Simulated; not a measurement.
Valence configurations of Cf I (all share [Rn]). Calculated with a radial shooting solver on a logarithmic mesh with Libxc functionals: Dirac Kohn-Sham, PBE, spin-unpolarised, spherical densities, point nucleus; open shells are shared between the two j in proportion to 2j + 1. Energies are relative to 5f10 7s2; eigenvalues in eV.

valence              E (eV)  e(5f5/2)  e(5f7/2)  e(6d3/2)  e(6d5/2)  e(7p1/2)
5f10 7s2              0.000    -4.850    -3.238         -         -         -
5f8 6d2 7s2          12.552   -13.250   -11.438    -3.197    -2.430         -
5f8 7s2 7p2          17.529   -18.900   -17.073         -         -    -3.788
5f8 6d4              17.705   -11.615    -9.809    -2.323    -1.661         -
5f8 6d1 7s1 7p2      19.039   -17.503   -15.682    -6.315    -5.369    -3.519
5f10 7s1 7p1          3.194    -6.573    -4.957         -         -    -2.148
5f8 7p4              27.846   -21.665   -19.832         -         -    -4.925
5f9 6d1 7s2           4.692    -9.082    -7.368    -2.198    -1.603         -
5f9 7s2 7p1           5.764   -11.674    -9.954         -         -    -2.621
5f8 6d1 7s0.5 7p2.5  21.394   -18.209   -16.387    -6.853    -5.880    -3.824

NIST lists [Rn] 5f10 7s2 as the ground configuration; this level of theory agrees among the configurations tried. The energies are those of spherical spin-averaged densities, not of single terms.

Run times: 10 timed runs behind this took 0.3 to 0.33 s of wall time each (median 0.32 s), on one thread (processor not recorded).
